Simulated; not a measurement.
Question: The mean radii <r> (bohr) of the occupied orbitals of an atom or ion are listed with their occupations. Method: scalar-relativistic Kohn-Sham, PBE, spin-polarised, spherical densities, finite nucleus; Fermi nuclear charge, rms radius of each element as measured or else 0.836 A^(1/3) + 0.57 fm; computed with a radial shooting solver on a logarithmic mesh with Libxc functionals.

| orbital | occ. | <r> |
|---|---|---|
| 1s down | 1 | 0.01087 |
| 1s up | 1 | 0.01087 |
| 2s up | 1 | 0.04558 |
| 2s down | 1 | 0.04558 |
| 2p up | 3 | 0.04466 |
| 2p down | 3 | 0.04465 |
| 3s up | 1 | 0.1184 |
| 3s down | 1 | 0.1184 |
| 3p up | 3 | 0.1263 |
| 3p down | 3 | 0.1263 |
| 3d up | 5 | 0.1159 |
| 3d down | 5 | 0.1159 |
| 4s up | 1 | 0.2530 |
| 4s down | 1 | 0.2530 |
| 4p up | 3 | 0.2796 |
| 4p down | 3 | 0.2796 |
| 4d up | 5 | 0.2886 |
| 4d down | 5 | 0.2886 |
| 4f up | 7 | 0.2762 |
| 4f down | 7 | 0.2762 |
| 5s up | 1 | 0.5059 |
| 5s down | 1 | 0.5059 |
| 5p up | 3 | 0.5794 |
| 5p down | 3 | 0.5794 |
| 5d up | 5 | 0.6616 |
| 5d down | 5 | 0.6614 |
| 6s up | 1 | 1.082 |
| 6s down | 1 | 1.076 |
| 6p up | 3 | 1.362 |
| 6p down | 3 | 1.350 |
| 5f up | 7 | 0.8629 |
| 5f down | 7 | 0.8564 |
| 6d up | 3 | 1.971 |

Name the element and its charge. Open shells, if any, are filled with parallel spins first.

Answer: Z = 106, seaborgium, charge +3: Sg3+ in [Rn] 5f14 6d3. The 1s radius gives Z: for a bare nucleus <r> = (2 gamma + 1)/(2Z) with gamma = sqrt(1 - (Z/c)^2), 0.0107 bohr for Z = 106, and screening makes it slightly larger (0.01087 here). The occupations add up to 103, and the charge is Z minus that.

Cost: the calculation behind this took 0.38 s (wall time) on one thread (processor not recorded).
